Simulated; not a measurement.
Reactions of CH5BF2Si (`CB(F)[SiH2]F`).

Program: an electronic-structure code. Geometries: PBE0-D4/def2-TZVP. ΔE: electronic, gas phase. CCSD(T)/CBS is the MP2 limit (def2-TZVPP, def2-QZVPP) plus CCSD(T) − MP2 in def2-TZVPP, frozen cores. This one scheme is used for every species. Functionals use def2-TZVPP. For Se outer-core shells are correlated without core-valence functions, which leaves a few kJ/mol of doubt a bond. Scalar relativity is left out up to krypton. One conformer a species, not always the lowest.

| reaction | CCSD(T)/CBS(def2) (kJ/mol) |
| --- | --- |
| `CB(F)[SiH2]F` + H₂O → `CB(O)F` + `F[SiH3]` | ? |
| `CB(F)[SiH2]F` + H₂Se → `CB(F)[SeH]` + `F[SiH3]` | -102 |
| `CB(F)[SiH2]F` + acetic acid → `CB(F)OC(C)=O` + `F[SiH3]` | -143 |
| `CB(F)[SiH2]F` + `C[SiH](O)[SiH3]` → `CB(F)[SiH2]O` + `C[SiH](F)[SiH3]` | 1 |

(1) Fill in the missing values. (An estimate is asked.)

Largest T1 diagnostic: 0.015, for `CC(=O)O`.

Answers

(1) The program gave: `CB(F)[SiH2]F` + H₂O → `CB(O)F` + `F[SiH3]`: -175.6 kJ/mol.

Wall times of runs on species here: PBE0-D4/def2-TZVP vibrational analysis (8 runs), 0.8 s to 2.4 min each. They ran on 2 to 4 threads of AMD EPYC 7R13 or Intel Xeon Platinum 8488C (where recorded). Some shared hosts; development build.
